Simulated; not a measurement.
Results of a calculation; reference values are marked as such.
C+, 5 electrons, occupied as [He] 2s2 2p1. Level of theory: non-relativistic Kohn-Sham, XLYP, spin-unpolarised, spherical densities, point nucleus (a radial shooting solver on a logarithmic mesh with Libxc functionals).

Normalised radial functions P(r) = r R(r), r in bohr:

```
   r/bohr * 1s, o 2s, + 2p (the largest magnitude, 1.73, reaches the edge; | marks zero, & curves that meet)
  0.00837                             +o *
  0.01143                             +o   *
   0.0155                             +o    *
  0.02117                             + o     *
  0.02892                             +  o       *
  0.03951                             +  o          *
  0.05355                             +   o            *
  0.07316                             |+   o              *
  0.09995                             |+    o                 *
   0.1355                             |+    o                   *
   0.1851                             | +   o                    *
   0.2528                             |   &                    *
   0.3454                             |o    +             *
   0.4681                          o  |       +     *
   0.6395                     o       |       * +
   0.8736                 o           |  *        +
    1.184                o            |*          +
    1.617                 o           *          +
     2.21                     o       *       +
    3.019                         o   *   +
    4.091                            o* +
    5.589                             &
```

1s: eigenvalue -289.16 eV, 0 radial nodes, <r> = 0.271 bohr, 90 % of the charge inside 0.486 bohr. 2s: eigenvalue -25.666 eV, 1 radial node at r = 0.375 bohr, <r> = 1.46 bohr, 90 % of the charge inside 2.31 bohr. 2p: eigenvalue -17.045 eV, 0 radial nodes, <r> = 1.51 bohr, 90 % of the charge inside 2.53 bohr.

Timing: the run behind this needed 0.04 s (wall time) on one thread (processor not recorded).
